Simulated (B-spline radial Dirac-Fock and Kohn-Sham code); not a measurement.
Magnetic form factor of the 6d shell of No⁺

System: No⁺, configuration 1s2 2s2 2p6 3s2 3p6 3d10 4s2 4p6 4d10 4f14 5s2 5p6 5d10 5f14 6s2 6p6 6d1 (an excited configuration).

The computed values come from a radial finite-basis atomic code: Dirac-Fock densities. ⟨j_K⟩ is the integral of the 6d radial density with the spherical Bessel function j_K(4πsr), s = sin θ/λ.

| s (Å⁻¹) | ⟨j0⟩ | ⟨j2⟩ | ⟨j4⟩ |
| --- | --- | --- | --- |
| 0 | 1.0000 | 0.0000 | 0.0000 |
| 0.05 | 0.7894 | 0.0794 | 0.0034 |
| 0.1 | 0.4023 | 0.1893 | 0.0318 |
| 0.15 | 0.1358 | 0.2064 | 0.0749 |
| 0.2 | 0.0183 | 0.1619 | 0.0996 |
| 0.25 | -0.0187 | 0.1082 | 0.1004 |
| 0.3 | -0.0232 | 0.0655 | 0.0880 |
| 0.35 | -0.0168 | 0.0359 | 0.0713 |
| 0.4 | -0.0082 | 0.0170 | 0.0550 |
| 0.45 | -0.0008 | 0.0057 | 0.0407 |
| 0.5 | 0.0044 | -0.0003 | 0.0289 |
| 0.6 | 0.0087 | -0.0032 | 0.0125 |
| 0.7 | 0.0076 | -0.0011 | 0.0037 |
| 0.8 | 0.0047 | 0.0017 | 0.0000 |
| 0.9 | 0.0019 | 0.0036 | -0.0009 |
| 1 | 0.0000 | 0.0042 | -0.0003 |
| 1.1 | -0.0009 | 0.0039 | 0.0007 |
| 1.2 | -0.0009 | 0.0030 | 0.0016 |
| 1.4 | 0.0000 | 0.0011 | 0.0025 |
| 1.6 | 0.0010 | 0.0000 | 0.0022 |

Radial moments of the shell: ⟨r²⟩ = 13.04, ⟨r⁴⟩ = 323.1, ⟨r⁶⟩ = 13110 in powers of bohr.
